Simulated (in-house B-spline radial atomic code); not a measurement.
## Response and correlation of Pa5+

Closed shell [Xe] 4f14 5d10 6s2 6p6. Computed with a B-spline radial code for spherical atoms: Dirac-Hartree-Fock, relativistic RPA (time-dependent Dirac-Hartree-Fock) for the response and second-order many-body perturbation theory for correlation, no-pair Dirac-Coulomb Hamiltonian, finite nucleus.

| multipole (bohr³, bohr⁵, bohr⁷) | uncoupled | coupled RPA |
| --- | --- | --- |
| dipole | 7.2364 | 6.1646 |
| quadrupole | 17.79 | 20.879 |
| octupole | 90.805 | ? |

**Question.** What is the coupled octupole polarisability?

**Answer.** 116.1 atomic units, +28 % against the uncoupled value.

**Question.** Which subshells carry the dipole polarisability?

**Answer.** 6p3/2 76.6 %, 6p1/2 19.0 %, 5d5/2 2.7 %.

**Question.** What does the dipole shielding factor come to?

**Answer.** The dipole shielding factor is 0.947, against the exact N/Z = 86/91 = 0.945 of the non-relativistic theorem.

Dipole polarisability at imaginary frequency:

```csv
u (Eh),α(iu) (bohr³)
0,6.165
0.735,4.621
2.2,1.864
4.41,0.7858
7.35,0.3782
14.7,0.1296
29.4,0.04387
73.5,0.009616
```

**Question.** What dispersion coefficients follow for two such ions (the dispersion part alone)?

**Answer.** C6 = (3/π)∫α(iu)²du = 39.86 hartree·bohr⁶ and C8 = 660.9 hartree·bohr⁸.

Lowest J = 1 odd-parity excitations:

```json
{"energy (eV)": "22.564", "oscillator strength": "0.003", "leading channel": "6p3/2 → d3/2", "weight": "0.826"}
{"energy (eV)": "27.573", "oscillator strength": "1.88", "leading channel": "6p3/2 → d5/2", "weight": "0.674"}
{"energy (eV)": "29.913", "oscillator strength": "1.42", "leading channel": "6p3/2 → s1/2", "weight": "0.95"}
{"energy (eV)": "36.14", "oscillator strength": "3.52", "leading channel": "6p1/2 → d3/2", "weight": "0.924"}
{"energy (eV)": "39.842", "oscillator strength": "0.31", "leading channel": "6p1/2 → s1/2", "weight": "0.991"}
{"energy (eV)": "46.187", "oscillator strength": "0.00325", "leading channel": "6p3/2 → d3/2", "weight": "0.839"}
{"energy (eV)": "47.304", "oscillator strength": "0.191", "leading channel": "6p3/2 → d5/2", "weight": "0.83"}
{"energy (eV)": "47.872", "oscillator strength": "0.219", "leading channel": "6p3/2 → s1/2", "weight": "0.991"}
```

Second-order correlation energy by the highest angular momentum of the excited pair (hartree): s -0.03848, p -0.3061, d -0.9139, f -1.964, g -1.645, h -0.5957, i -0.2745, k -0.1381.

**Question.** What is the second-order correlation energy at the partial-wave limit?

**Answer.** The listed waves sum to -5.8763 hartree; extrapolating the increments as (l + 1/2)⁻⁴ gives -6.1586 hartree, -1.95 eV per electron.

Timing: the calculation behind this took 17 s on one thread (processor not recorded).
